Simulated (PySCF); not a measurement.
**La(CN)3 at several levels of theory**

Computed with PySCF 2.14.0 (density fitting, no spin-orbit coupling) at the geometry relaxed with BP86:

```xyz
7
La(CN)3 (singlet)
La    0.0000    0.0000   -0.3825
C     2.4089    0.0000    0.1802
N     3.5788    0.0000    0.3486
C    -1.2045    2.0862    0.1802
N    -1.7894    3.0993    0.3486
C    -1.2045   -2.0862    0.1802
N    -1.7894   -3.0993    0.3486
```

```
level                                                 basis    state  HOMO (eV)  gap (eV)  charge on La1 (e)  population of f-type functions on La1 (polarisation alone where 4f lies in the core)  dipole about the centre of mass (D)  largest force component (eV/Å)
 BP86     La lcecp-1-SVP with ECP46, C def2-SVP, N def2-SVP  singlet      -8.05      3.85               1.28                                                                                  0.04                                 4.88                            0.01
 BP86  La lcecp-1-TZVP with ECP46, C def2-TZVP, N def2-TZVP  singlet      -8.21      3.90               1.71                                                                                  0.05                                 5.00                            0.90
 BP86             La x2c-SVPall, C x2c-SVPall, N x2c-SVPall  singlet      -8.03      3.85               1.31                                                                                  0.11                                 4.84                            0.23
```

In the lcecp rows the 4f levels are missing from HOMO and gap, and the state counts the valence alone.

Charges are Mulliken's, which hang on the basis. The relaxation used the grid (50, 194), these runs (75, 302) or, all-electron (x2c bases, spin-free X2C Hamiltonian), (99, 590).

Problem. Order these levels, in the first row's basis, by the HOMO–LUMO gap they give here, smallest first.
A. B3LYP
B. PBE
C. wB97X
D. TPSSh

Solution. B (3.68 eV), D (4.87 eV), A (5.38 eV), C (10.43 eV).

Problem. And their other results?

Solution. 
```csv
level,state,HOMO (eV),gap (eV),charge on La1 (e),population of f-type functions on La1 (polarisation alone where 4f lies in the core),dipole about the centre of mass (D),largest force component (eV/Å)
B3LYP,singlet,-9.26,5.38,1.38,0.04,5.10,1.56
PBE,singlet,-7.92,3.68,1.26,0.04,4.86,0.07
wB97X,singlet,-12.05,10.43,1.52,0.05,5.38,2.21
TPSSh,singlet,-8.70,4.87,1.48,0.04,5.09,1.09
```

In the first row's basis the gap widens with exact exchange: 3.7 to 3.8 eV for PBE, BP86 (none); 4.9 to 5.4 eV for TPSSh, B3LYP (a fixed share); 10.4 eV for wB97X (rising or full at long range).

Time and hardware: 7 timed runs behind this (inputs of 7 atoms) took 3.6 to 19 s of wall time each (median 5 s), on 2 threads of AMD EPYC 9R45 (Zen 5). The hosts were shared with other jobs, which can slow a run.
